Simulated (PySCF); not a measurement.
Ge(F)2(Me)(OH) (CH₄F₂GeO), SMILES [CH3][Ge]([OH])([F])[F].

The structure is a stationary point at r2SCAN-D4/def2-SVP. This is a generated structure with no PubChem entry under its InChIKey; it may be hypothetical. Other conformers were not sampled.

Level of theory: PySCF with r2SCAN-D4/def2-SVP.

Frequencies are harmonic and unscaled.

A small imaginary wavenumber (i) marks a very flat motion, where grid noise or a shallow saddle decides the sign.

```tsv
mode	ν (cm⁻¹)	IR (km/mol)	moving atoms (share of kinetic energy)
1	7i	0.5	H 97 %
2	141	23.4	F 43 %, H 38 %, C 14 %
3	171	0.6	C 28 %, O 25 %, H 24 %, F 17 %
4	198	13.4	H 49 %, Ge 17 %, F 15 %, C 14 %
5	245	19.4	F 75 %, Ge 16 %
6	262	58.9	F 45 %, Ge 23 %, O 20 %
7	281	106.0	O 44 %, H 31 %, F 18 %
8	626	3.2	C 57 %, H 18 %, F 13 %
9	721	62.0	F 64 %, Ge 19 %, O 8 %
10	728	69.5	F 75 %, Ge 21 %
11	753	93.1	O 65 %, Ge 17 %, H 8 %
12	804	36.7	H 71 %, C 16 %
13	806	48.3	H 74 %, C 19 %
14	892	104.7	H 88 %
15	1254	16.9	H 79 %, C 21 %
16	1424	6.8	H 96 %
17	1425	5.4	H 96 %
18	3064	0.0	H 97 %
19	3186	0.2	H 90 %, C 10 %
20	3189	0.2	H 90 %, C 10 %
21	3843	103.3	H 94 %
```
